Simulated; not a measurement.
Reactions of C7H9ClO2Zr (`C[O][Zr]([OH])([Cl])[c]1ccccc1`).

Calculated with an electronic-structure code (gas phase, PBE0-D4/def2-TZVP geometries, no zero-point term in ΔE). CBS: MP2 limit from def2 TZ/QZ plus the TZ coupled-cluster correction, frozen cores. This one scheme is used for every species. DFT in def2-TZVPP. Triplets are unrestricted, without spin–orbit coupling. def2 core potentials past Kr. For Sn, Zr outer-core shells are correlated without core-valence functions, which leaves a few kJ/mol of doubt a bond. Each species was taken in one conformer, which may not be the lowest. Close contacts that the SMILES don't draw, and that count in the energies: H···Zr 2.73 Å in `C[O][Zr]([OH])([Cl])[S]C`; O···B 1.68 Å in `BCO`.

| reaction | CCSD(T)/CBS(def2) (eV) |
| --- | --- |
| `C[O][Zr]([OH])([Cl])[c]1ccccc1` + `OCO` → `[OH][Zr]([OH])([Cl])[c]1ccccc1` + `COCO` | ? |
| `C[O][Zr]([OH])([Cl])[c]1ccccc1` + ethanol → `CC[O][Zr]([OH])([Cl])[O]C` + benzene | ? |
| `C[O][Zr]([OH])([Cl])[c]1ccccc1` + CH₃SH → `C[O][Zr]([OH])([Cl])[S]C` + benzene | ? |
| `C[O][Zr]([OH])([Cl])[c]1ccccc1` + `BCO` → `BCOC` + `[OH][Zr]([OH])([Cl])[c]1ccccc1` | -0.04 |
| `C[O][Zr]([OH])([Cl])[c]1ccccc1` → `[CH2]` (triplet) + `[OH][Zr]([OH])([Cl])[c]1ccccc1` | 4.06 |
| `C[O][Zr]([OH])([Cl])[c]1ccccc1` + H₂O → `[OH][Zr]([OH])([Cl])[c]1ccccc1` + CH₃OH | 0.17 |
| `C[O][Zr]([OH])([Cl])[c]1ccccc1` + CH₄ → `C[O][Zr]([CH3])([OH])[Cl]` + benzene | 0.13 |
| `C[O][Zr]([OH])([Cl])[c]1ccccc1` + `C[S][SnH3]` → `C[O][Zr]([OH])([Cl])[S]C` + `[SnH3][c]1ccccc1` | -0.55 |
| `C[O][Zr]([OH])([Cl])[c]1ccccc1` + fluoromethane → `C[O][Zr]([CH3])([OH])[Cl]` + `Fc1ccccc1` | -0.17 |
| `C[O][Zr]([OH])([Cl])[c]1ccccc1` + `N=C[SiH2]F` → `C[SiH](F)C=N` + `[OH][Zr]([OH])([Cl])[c]1ccccc1` | -1.01 |

Fill in the missing values. (Estimate.)

Computed: `C[O][Zr]([OH])([Cl])[c]1ccccc1` + `OCO` → `[OH][Zr]([OH])([Cl])[c]1ccccc1` + `COCO`: 0.00 eV; `C[O][Zr]([OH])([Cl])[c]1ccccc1` + ethanol → `CC[O][Zr]([OH])([Cl])[O]C` + benzene: -1.82 eV; `C[O][Zr]([OH])([Cl])[c]1ccccc1` + CH₃SH → `C[O][Zr]([OH])([Cl])[S]C` + benzene: -1.33 eV.

Largest T1 diagnostic: 0.016, for `C[O][Zr]([OH])([Cl])[S]C`.

Wall times of runs on species here (3 to 20 atoms): PBE0-D4/def2-TZVPP single point (22 runs), 0.2 to 28 s each on 2 to 4 threads, plus one NVIDIA H100 GPU for 6 of the runs; PBE0-D4/def2-TZVP vibrational analysis (14 runs), 0.8 s to 4.7 min each on 2 to 4 threads, plus one NVIDIA H100 GPU for 2 of the runs. They ran on various AMD EPYC, Arm Neoverse and Intel Xeon processors (where recorded). Some hosts and some GPUs were shared, and the program was a development build.
